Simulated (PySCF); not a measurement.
C$_{3}$H$_{7}$BeBr (SMILES C[CH](C)[Be][Br]), singlet, at a GFN2-xTB geometry (such geometries of metal compounds can be far from the true shape). Base run: M062X/6-31G (PySCF).

The PySCF input:
```python
from pyscf import gto, scf, dft, solvent

mol = gto.Mole()
mol.atom = '''
    Be   -0.249683    0.047930   -0.042665
    Br    1.158430    0.807090    1.066001
    C    -1.520780   -0.621283   -1.029897
    C    -1.856314   -2.088872   -0.695964
    C    -1.241479   -0.530822   -2.543740
    H    -2.468432   -0.080602   -0.889318
    H    -2.680724   -2.437864   -1.319240
    H    -1.003754   -2.739627   -0.878188
    H    -2.151387   -2.200134    0.345273
    H    -1.086039    0.499557   -2.856436
    H    -2.085867   -0.930440   -3.106975
    H    -0.358667   -1.104917   -2.816879
'''
mol.basis = '6-31g'
mol.charge = 0
mol.spin = 0
mol.verbose = 4
mol.build()

mf = dft.RKS(mol)
mf.xc = 'm062x'
mf.kernel()
```

Each row names what was changed in the base input (with any setting that the change needs).

```tsv
change	ΔE vs base (kcal/mol)	dipole (D)	HOMO-LUMO gap (eV)
base	0.000	1.60	9.52
model = IEF-PCM; solvent = tetrahydrofuran; vdw_scale = 1.0	-8.61	2.10	9.82
model = IEF-PCM; solvent = tetrahydrofuran	-3.52	1.92	9.67
model = IEF-PCM; solvent = chloroform	-3.02	1.89	9.64
model = IEF-PCM; solvent = tetrahydrofuran; lebedev_order = 11	-3.46	1.92	9.65
model = IEF-PCM; solvent = tetrahydrofuran; r_probe = 0.5	(withheld)	(withheld)	(withheld)
model = IEF-PCM; solvent = tetrahydrofuran; lebedev_order = 41	-3.54	1.92	9.67
model = ddCOSMO; solvent = tetrahydrofuran	-6.84	1.87	9.86
model = COSMO; solvent = tetrahydrofuran	-3.57	1.90	9.68
model = SS(V)PE; solvent = tetrahydrofuran	-3.44	1.92	9.66
model = IEF-PCM; solvent = tetrahydrofuran; vdw_scale = 1.1	(withheld)	(withheld)	(withheld)
model = IEF-PCM; solvent = 2-propanol	(withheld)	(withheld)	(withheld)
```

What belongs in the gaps?


- model = IEF-PCM; solvent = tetrahydrofuran; r_probe = 0.5, ΔE vs base (kcal/mol): -1.11
- model = IEF-PCM; solvent = tetrahydrofuran; r_probe = 0.5, dipole (D): 1.79
- model = IEF-PCM; solvent = tetrahydrofuran; r_probe = 0.5, HOMO-LUMO gap (eV): 9.56
- model = IEF-PCM; solvent = tetrahydrofuran; vdw_scale = 1.1, ΔE vs base (kcal/mol): -5.44
- model = IEF-PCM; solvent = tetrahydrofuran; vdw_scale = 1.1, dipole (D): 2.00
- model = IEF-PCM; solvent = tetrahydrofuran; vdw_scale = 1.1, HOMO-LUMO gap (eV): 9.73
- model = IEF-PCM; solvent = 2-propanol, ΔE vs base (kcal/mol): -4.15
- model = IEF-PCM; solvent = 2-propanol, dipole (D): 1.96
- model = IEF-PCM; solvent = 2-propanol, HOMO-LUMO gap (eV): 9.70

The base is the gas phase, so ΔE is the electrostatic part of solvation at a fixed geometry, without cavity and dispersion terms.
